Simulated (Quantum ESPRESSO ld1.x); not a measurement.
Ra7+, 81 electrons, occupied as [Hg] 6p1. Calculated with ld1.x of Quantum ESPRESSO 7.5: scalar-relativistic Kohn-Sham, LDA (Slater exchange, Perdew-Zunger correlation), spin-polarised, spherical densities, point nucleus; open shells are filled with parallel spins first.

Normalised radial functions P(r) = r R(r), r in bohr:

r	6s down	6p down
0.0008998	0.0556	0.0017
0.001229	0.0681	0.0028
0.001666	0.0819	0.0045
0.002258	0.0966	0.0073
0.00306	0.1110	0.0119
0.004147	0.1225	0.0191
0.005666	0.1273	0.0307
0.007678	0.1194	0.0477
0.01041	0.0920	0.0719
0.0141	0.0394	0.1036
0.01927	-0.0405	0.1402
0.02611	-0.1283	0.1688
0.03539	-0.1884	0.1686
0.04796	-0.1663	0.1118
0.065	-0.0270	-0.0149
0.0888	0.1817	-0.1748
0.1204	0.2695	-0.2388
0.1631	0.0752	-0.0907
0.2211	-0.2781	0.2069
0.302	-0.3387	0.3335
0.4093	0.1100	0.0333
0.5547	0.5454	-0.4195
0.7518	0.2968	-0.4408
1.019	-0.4849	0.1325
1.392	-0.9805	0.7802
1.886	-0.7731	0.8726
2.557	-0.3105	0.4904
3.465	-0.0582	0.1359
4.733	-0.0038	0.0147
6.415	-0.0001	0.0005
8.694	0.0000	0.0000

6s down: eigenvalue -107.89 eV, 5 radial nodes at r = 0.0166, 0.0678, 0.174, 0.386, 0.851 bohr, <r> = 1.55 bohr, 90 % of the charge inside 2.17 bohr. 6p down (empty): eigenvalue -85.056 eV, 4 radial nodes at r = 0.0631, 0.180, 0.418, 0.963 bohr, <r> = 1.79 bohr, 90 % of the charge inside 2.51 bohr.

Time and hardware: the calculation behind this took 1.1 s (wall time) on one thread (processor not recorded).
